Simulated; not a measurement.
Au4+, 75 electrons, occupied as [Xe] 4f14 5d6 6d1 (not the ground configuration). Calculated with a radial shooting solver on a logarithmic mesh with Libxc functionals: scalar-relativistic Kohn-Sham, r2SCAN, spin-polarised, spherical densities, finite nucleus; open shells are filled with parallel spins first (spin-orbit coupling, left out, can overturn this in heavy ions); meta-GGA in the generalised Kohn-Sham scheme; Fermi nuclear charge, rms radius 5.4371 fm.

X-ray form factor f0, the Fourier transform of the density (f0(0) = 75):

sin(theta)/lambda (1/angstrom),f0 (electrons)
0.05,74.232
0.1,72.201
0.15,69.433
0.2,66.290
0.25,62.938
0.3,59.497
0.4,52.860
0.5,47.068
0.6,42.208
0.8,34.494
1,28.468
1.25,22.767
1.5,18.901
2,14.701

The calculation behind this needed 0.29 s (wall time) on one thread (processor not recorded).
